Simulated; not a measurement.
A geometry optimisation was started from the structure below. PbF3, start shape: T-shaped.

```xyz
4

Pb    -0.5089     0.0000     0.0000
F     -0.5089     0.0000     2.0358
F     -0.5089     0.0000    -2.0358
F      1.5268     0.0000     0.0000
```
Charge 0, spin multiplicity 2.

Method: B3LYP (VWN5)-D3(BJ)/def2-TZVP with def2 ECPs, unrestricted as run.

After 8 energy evaluations the energy has fallen by 6.53 kcal/mol and the intended bonds are there, in a shape that is trigonal planar. The end point (D3h): first-order saddle, 98i cm⁻¹. The lowest imaginary mode moves mainly F2, F3, F4.
Pushed off the saddle, the structure relaxes by a further 4.52 kcal/mol and now the bonds are those of the previous point, in a shape that is pyramidal, angles summing to 324° (now against before: sorted bond angles differing by up to 12°). The end point (C3v): minimum.

Final distances Pb1–F2 2.054 Å, Pb1–F3 2.054 Å, Pb1–F4 2.054 Å; angles at Pb1 108, 108, 108°.

At the end point <S²> = 0.76. Spin–orbit coupling is left out, which matters for heavy atoms. Bonds are judged by distance (1.2 times the sum of covalent radii, 1.32 for bridging hydrogen, 1.5 where pieces are held stiffly; atoms across a flat four-ring of two O, N, S or halogen bridges, and doubly bridged s-block atoms, are not joined).
